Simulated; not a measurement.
`N[Si](Cl)(Cl)[Si](N)(Cl)Cl` + `C[SiH2]N` → `N[SiH2][Si](N)(Cl)Cl` + `C[Si](N)(Cl)Cl`  (redistribution)

Computed with an electronic-structure code on PBE0-D4/def2-TZVP structures; ΔE is electronic, products minus reactants. CBS: MP2 limit from def2 TZ/QZ plus the TZ coupled-cluster correction, frozen cores. Functionals use def2-TZVPP. B3LYP here is the variant with VWN-RPA as its local correlation; programs differ in this. Each species was taken in one conformer, which may not be the lowest.

```csv
level,ΔE (kJ/mol),difference from CCSD(T)/CBS
r2SCAN-D4,-13.6,0.1
B3LYP-D4,-10.8,2.9
ωB97X-V,-15.5,-1.8
ωB97M-V,-14.9,-1.2
PBE,-15.3,-1.6
PBE0,-16.9,-3.2
HF/def2-TZVPP,-19.2,-5.5
MP2/def2-QZVPP,-12.5,1.2
SCS-MP2/def2-QZVPP,-13.3,0.4
CCSD/CBS(def2),-14.8,-1.1
CCSD(T)/CBS,-13.7,0
```

Largest T1 diagnostic among the species: 0.010.

In def2-TZVPP, CCSD(T) changes the Hartree–Fock value by +3.9 kJ/mol (the triples alone add +1.1 kJ/mol) and MP2 changes it by +5.6 kJ/mol. The D4 term adds +5.3 kJ/mol with B3LYP and +3.4 kJ/mol with PBE0; it sums over pairs of atoms, weighted by their polarisabilities, and B3LYP, whose exchange is more repulsive, gets the larger term.

CCSD(T)/CBS has its own doubt, a few kJ/mol and more with outer-core shells, so smaller differences from it don't rank the levels.

Wall-clock times of runs on species here (10 to 12 atoms): PBE0-D4/def2-TZVPP single point (4 runs), 2.5 to 6.5 s each on 2 to 4 threads, plus one NVIDIA H100 GPU for 2 of the runs; PBE0-D4/def2-TZVP vibrational analysis (2 runs), 96 s to 2.9 min each on 2 to 4 threads. They ran on AMD EPYC 7R13 or Arm Neoverse V1 (where recorded). Some hosts and some GPUs were shared, so the times are rough. The program was a development build.
